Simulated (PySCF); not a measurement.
Method: PBE0-D4/def2-TZVP (PySCF).

```python
import json, numpy as np
from pyscf import gto, dft
from fastk import lowrank_exchange
atoms = """
Si    -1.551382    -0.173403    -0.007706
N      0.101865    -0.489601    -0.388859
Si     1.515241     0.349413     0.137360
H     -1.605329     1.145407     0.669854
H     -2.138986    -1.204034     0.893699
H     -2.383248    -0.143101    -1.241784
H      0.269079    -1.315203    -0.948219
H      2.399805     0.672333    -1.015523
H      1.067728     1.601131     0.796293
H      2.325226    -0.442943     1.104885
"""
def scf(charge, spin, dm0=None):
    mol = gto.M(atom=atoms, basis='def2-tzvp', ecp={}, charge=charge, spin=spin, verbose=4, max_memory=5040)
    mf = dft.KS(mol, xc='pbe0').density_fit(auxbasis="def2-universal-jkfit")
    mf.disp = 'd4'
    mf.grids.level = 3
    mf.conv_tol = 1e-8
    mf.max_cycle = 60
    mf.kernel(dm0)
    if not mf.converged:
        mf = mf.newton().run(mf.mo_coeff, mf.mo_occ).undo_soscf()
    return mf
mf = scf(0, 0)
lowrank_exchange(mf)  # same exchange matrices as the stock routine, built faster for response steps
e, occ = np.ravel(mf.mo_energy), np.ravel(mf.mo_occ)
ev = 27.211386245988
occupied, empty = np.sort(e[occ > 0]) * ev, np.sort(e[occ == 0]) * ev
print("highest occupied levels (eV):", np.round(occupied[-6:], 3))
print("lowest empty levels (eV):", np.round(empty[:6], 3))
res = dict(converged=bool(mf.converged), energy=mf.e_tot, dispersion=float(mf.get_dispersion()) if mf.do_disp() else 0.0, nlc=bool(mf.do_nlc()), nao=mf.mol.nao, cycles=mf.cycles,
           occupied=occupied[-8:].tolist(), empty=empty[:8].tolist(), dipole=mf.dip_moment().tolist(), s2=float(mf.spin_square()[0]),
           mulliken=mf.mulliken_pop(verbose=3)[1].tolist(), meta_lowdin=mf.mulliken_meta(verbose=3)[1].tolist())
mf.grids = dft.gen_grid.Grids(mf.mol).set(level=1).build()  # coarser grid for the response steps
res["stable_to_uks"] = bool(mf.stability(internal=False, external=True, return_status=True)[3])
for singlet, n in ((True, 6), (False, 3)):
    td = mf.TDA(); td.singlet = singlet; td.nstates = n; td.conv_tol = 1e-4; td.kernel(); td.analyze(verbose=3)
    res["singlets" if singlet else "triplets"] = dict(e=(td.e * ev).tolist(), converged=np.ravel(td.converged).tolist(), f=td.oscillator_strength().tolist() if singlet else None)
dm = mf.make_rdm1()
res["vertical"] = []
for charge, spin in [(1, 1)]:
    ion = scf(charge, spin, np.array([dm / 2, dm / 2]) if dm.ndim == 2 else dm.sum(0))
    res["vertical"].append(dict(charge=charge, spin=spin, energy=ion.e_tot, converged=bool(ion.converged), s2=float(ion.spin_square()[0]), homo=float(np.ravel(ion.mo_energy)[np.ravel(ion.mo_occ) > 0].max() * ev)))
json.dump(res, open("result.json", "w"))
```

Output (fastk is a local helper that only speeds up exchange builds; the second block of atomic charges is the meta-Löwdin one):

```
nuclear repulsion = 156.892473097929
number of shells = 65
number of NR pGTOs = 228
number of NR cGTOs = 147
basis = def2-tzvp
ecp = {}

******** <class 'pyscf.df.df_jk.DFRKS'> ********
method = DFRKS
initial guess = minao
damping factor = 0
level_shift factor = 0
DIIS = <class 'pyscf.scf.diis.CDIIS'>
diis_start_cycle = 1
diis_space = 8
diis_damp = 0
SCF conv_tol = 1e-08
SCF conv_tol_grad = None
SCF max_cycles = 60
direct_scf = False
XC library pyscf.dft.libxc version 7.1.2
    S. Lehtola, C. Steigemann, M. J. T. Oliveira, and M. A. L. Marques,  SoftwareX 7, 1–5 (2018)
XC functionals = pbe0
    C. Adamo and V. Barone,  J. Chem. Phys. 110, 6158 (1999)
    M. Ernzerhof and G. E. Scuseria,  J. Chem. Phys. 110, 5029 (1999)
radial grids:
    Treutler-Ahlrichs [JCP 102, 346 (1995); DOI:10.1063/1.469408] (M4) radial grids

becke partition: Becke, JCP 88, 2547 (1988); DOI:10.1063/1.454033
grids dens level: 3
symmetrized grids: False
small_rho_cutoff = 0
Initial guess from minao.
tot grids = 120920
******** <class 'pyscf.df.df.DF'> ********
auxbasis = def2-universal-jkfit
Calc dispersion correction with DFTD4.
Parameters: xc=pbe0, atm=True
init E= -637.573635292694
  HOMO = -0.307254496577396  LUMO = -0.0472347254556809  gap/eV = 7.07550
cycle= 1 E= -637.67394020899  delta_E= -0.1  |g|= 0.427  |ddm|= 2.17
  HOMO = -0.202144649844456  LUMO = 0.0110165281661949  gap/eV = 5.80041
cycle= 2 E= -637.631653954055  delta_E= 0.0423  |g|= 0.603  |ddm|= 0.576
  HOMO = -0.280972935796086  LUMO = -0.00434244446873322  gap/eV = 7.52750
cycle= 3 E= -637.709225585667  delta_E= -0.0776  |g|= 0.0525  |ddm|= 0.376
  HOMO = -0.274978285879506  LUMO = -0.00184701996350256  gap/eV = 7.43228
cycle= 4 E= -637.709857553512  delta_E= -0.000632  |g|= 0.00871  |ddm|= 0.0407
  HOMO = -0.276294220596633  LUMO = -0.00236483365077333  gap/eV = 7.45400
cycle= 5 E= -637.709872526088  delta_E= -1.5e-05  |g|= 0.0011  |ddm|= 0.00657
  HOMO = -0.276218910540912  LUMO = -0.00230523483027412  gap/eV = 7.45357
cycle= 6 E= -637.709872906096  delta_E= -3.8e-07  |g|= 0.000292  |ddm|= 0.00111
  HOMO = -0.276192691374874  LUMO = -0.00228863250693934  gap/eV = 7.45331
cycle= 7 E= -637.709872932635  delta_E= -2.65e-08  |g|= 6.33e-05  |ddm|= 0.000279
  HOMO = -0.276195207967682  LUMO = -0.00229177792620661  gap/eV = 7.45329
cycle= 8 E= -637.709872933595  delta_E= -9.6e-10  |g|= 7.22e-06  |ddm|= 5.97e-05
  HOMO = -0.276193878281433  LUMO = -0.00229112891749494  gap/eV = 7.45327
Extra cycle  E= -637.70987293361  delta_E= -1.44e-11  |g|= 5.46e-06  |ddm|= 1.11e-05
converged SCF energy = -637.70987293361
highest occupied levels (eV): [-10.863 -10.464  -9.777  -9.594  -9.377  -7.516]
lowest empty levels (eV): [-0.062  1.278  1.464  1.587  1.593  1.918]
Calc dispersion correction with DFTD4.
Parameters: xc=pbe0, atm=True
Dipole moment(X, Y, Z, Debye):  0.15673, -0.77199, -0.53095
 ** Mulliken atomic charges  **
charge of    0Si =      0.24306
charge of    1N =     -0.51891
charge of    2Si =      0.24305
charge of    3H =     -0.02151
charge of    4H =     -0.03853
charge of    5H =     -0.03568
charge of    6H =      0.22424
charge of    7H =     -0.03568
charge of    8H =     -0.02150
charge of    9H =     -0.03853
 ** Mulliken atomic charges  **
charge of    0Si =      0.60983
charge of    1N =     -0.80935
charge of    2Si =      0.60983
charge of    3H =     -0.09679
charge of    4H =     -0.11898
charge of    5H =     -0.11171
charge of    6H =      0.24465
charge of    7H =     -0.11171
charge of    8H =     -0.09679
charge of    9H =     -0.11898
tot grids = 35248
rhf_real2complex: lowest eigs of H = [0.21646942 0.26914773 0.27457763]
<class 'pyscf.df.df_jk.DFRKS'> wavefunction is stable in the real -> complex stability analysis
rhf_external: lowest eigs of H = [0.19696892 0.24017506 0.24851971]
<class 'pyscf.df.df_jk.DFRKS'> wavefunction is stable in the RHF/RKS -> UHF/UKS stability analysis

******** <class 'pyscf.tdscf.rks.TDA'> for <class 'pyscf.df.df_jk.DFRKS'> ********
nstates = 6 singlet
deg_eia_thresh = 1.000e-03
wfnsym = None
conv_tol = 0.0001
eigh lindep = 1e-12
eigh level_shift = 0
eigh max_cycle = 100

Excitation energies (eV)
[6.03264676 7.4918633  7.56802031 7.73120236 7.93668925 8.00029201]

** Singlet excitation energies and oscillator strengths **
Excited State   1:      6.03265 eV    205.52 nm  f=0.0057
Excited State   2:      7.49186 eV    165.49 nm  f=0.0244
Excited State   3:      7.56802 eV    163.83 nm  f=0.0032
Excited State   4:      7.73120 eV    160.37 nm  f=0.0008
Excited State   5:      7.93669 eV    156.22 nm  f=0.0028
Excited State   6:      8.00029 eV    154.97 nm  f=0.0001

******** <class 'pyscf.tdscf.rks.TDA'> for <class 'pyscf.df.df_jk.DFRKS'> ********
nstates = 3 triplet
deg_eia_thresh = 1.000e-03
wfnsym = None
conv_tol = 0.0001
eigh lindep = 1e-12
eigh level_shift = 0
eigh max_cycle = 100

Excitation energies (eV)
[5.67212455 7.04107208 7.24524489]

** Triplet excitation energies and oscillator strengths **
Excited State   1:      5.67212 eV    218.59 nm  f=0.0000
Excited State   2:      7.04107 eV    176.09 nm  f=0.0000
Excited State   3:      7.24524 eV    171.12 nm  f=0.0000

nuclear repulsion = 156.892473097929
number of shells = 65
number of NR pGTOs = 228
number of NR cGTOs = 147
basis = def2-tzvp
ecp = {}

******** <class 'pyscf.df.df_jk.DFUKS'> ********
method = DFUKS
initial guess = minao
damping factor = 0
level_shift factor = 0
DIIS = <class 'pyscf.scf.diis.CDIIS'>
diis_start_cycle = 1
diis_space = 8
diis_damp = 0
SCF conv_tol = 1e-08
SCF conv_tol_grad = None
SCF max_cycles = 60
direct_scf = False
number electrons alpha = 21  beta = 20
XC library pyscf.dft.libxc version 7.1.2
    S. Lehtola, C. Steigemann, M. J. T. Oliveira, and M. A. L. Marques,  SoftwareX 7, 1–5 (2018)
XC functionals = pbe0
    C. Adamo and V. Barone,  J. Chem. Phys. 110, 6158 (1999)
    M. Ernzerhof and G. E. Scuseria,  J. Chem. Phys. 110, 5029 (1999)
radial grids:
    Treutler-Ahlrichs [JCP 102, 346 (1995); DOI:10.1063/1.469408] (M4) radial grids

becke partition: Becke, JCP 88, 2547 (1988); DOI:10.1063/1.454033
grids dens level: 3
symmetrized grids: False
small_rho_cutoff = 0
tot grids = 120920
******** <class 'pyscf.df.df.DF'> ********
auxbasis = def2-universal-jkfit
Calc dispersion correction with DFTD4.
Parameters: xc=pbe0, atm=True
init E= -637.708788054819
  alpha nocc = 21  HOMO = -0.276195549853703  LUMO = -0.00229177458034613
  beta  nocc = 20  HOMO = -0.34458730551965  LUMO = -0.276195549853711

WARN: HOMO -0.276195549853703 >= LUMO -0.276195549853711

cycle= 1 E= -637.305661000602  delta_E= 0.403  |g|= 0.297  |ddm|= 0.447
  alpha nocc = 21  HOMO = -0.563563921865097  LUMO = -0.237478535696173
  beta  nocc = 20  HOMO = -0.559156042222395  LUMO = -0.508502283807207
  HOMO = -0.559156042222  LUMO = -0.508502283807  gap/eV = 1.37836
cycle= 2 E= -637.203627325161  delta_E= 0.102  |g|= 0.573  |ddm|= 0.519
  alpha nocc = 21  HOMO = -0.549142978341108  LUMO = -0.203146640172104
  beta  nocc = 20  HOMO = -0.548749859967531  LUMO = -0.444840822601563
  HOMO = -0.548749859968  LUMO = -0.444840822602  gap/eV = 2.82751
cycle= 3 E= -637.358479646512  delta_E= -0.155  |g|= 0.0341  |ddm|= 0.29
  alpha nocc = 21  HOMO = -0.536885752489093  LUMO = -0.192554457979053
  beta  nocc = 20  HOMO = -0.538160362164832  LUMO = -0.424063495654352
  HOMO = -0.536885752489  LUMO = -0.424063495654  gap/eV = 3.07005
cycle= 4 E= -637.359364380805  delta_E= -0.000885  |g|= 0.0164  |ddm|= 0.0498
  alpha nocc = 21  HOMO = -0.53907076981056  LUMO = -0.193980693347797
  beta  nocc = 20  HOMO = -0.538472043672812  LUMO = -0.422442864003507
  HOMO = -0.538472043673  LUMO = -0.422442864004  gap/eV = 3.15731
cycle= 5 E= -637.359582336587  delta_E= -0.000218  |g|= 0.00758  |ddm|= 0.0183
  alpha nocc = 21  HOMO = -0.540417409485318  LUMO = -0.194724986411661
  beta  nocc = 20  HOMO = -0.538730630988454  LUMO = -0.421862993499396
  HOMO = -0.538730630988  LUMO = -0.421862993499  gap/eV = 3.18013
cycle= 6 E= -637.359636677263  delta_E= -5.43e-05  |g|= 0.00287  |ddm|= 0.00945
  alpha nocc = 21  HOMO = -0.540556060704752  LUMO = -0.19492045193968
  beta  nocc = 20  HOMO = -0.538961395071039  LUMO = -0.421759583693074
  HOMO = -0.538961395071  LUMO = -0.421759583693  gap/eV = 3.18922
cycle= 7 E= -637.359643846058  delta_E= -7.17e-06  |g|= 0.000672  |ddm|= 0.00339
  alpha nocc = 21  HOMO = -0.540544852348551  LUMO = -0.194946822991692
  beta  nocc = 20  HOMO = -0.538907072002442  LUMO = -0.421759138186232
  HOMO = -0.538907072002  LUMO = -0.421759138186  gap/eV = 3.18776
cycle= 8 E= -637.359644421338  delta_E= -5.75e-07  |g|= 0.000266  |ddm|= 0.000973
  alpha nocc = 21  HOMO = -0.540525965748883  LUMO = -0.194960131040609
  beta  nocc = 20  HOMO = -0.538936864643406  LUMO = -0.421768861947527
  HOMO = -0.538936864643  LUMO = -0.421768861948  gap/eV = 3.18830
cycle= 9 E= -637.359644529814  delta_E= -1.08e-07  |g|= 6.75e-05  |ddm|= 0.000513
  alpha nocc = 21  HOMO = -0.540518387076313  LUMO = -0.194960599737463
  beta  nocc = 20  HOMO = -0.538942031066748  LUMO = -0.421771563867075
  HOMO = -0.538942031067  LUMO = -0.421771563867  gap/eV = 3.18837
cycle= 10 E= -637.359644537306  delta_E= -7.49e-09  |g|= 1.56e-05  |ddm|= 0.000165
  alpha nocc = 21  HOMO = -0.540517187269041  LUMO = -0.194958339885005
  beta  nocc = 20  HOMO = -0.538938737053356  LUMO = -0.421768577499549
  HOMO = -0.538938737053  LUMO = -0.4217685775  gap/eV = 3.18836
Extra cycle  E= -637.359644537561  delta_E= -2.55e-10  |g|= 1.27e-05  |ddm|= 2.84e-05
converged SCF energy = -637.359644537561  <S^2> = 0.75957595  2S+1 = 2.0095531
```

Cost: around 2.3 core-minutes (rough).
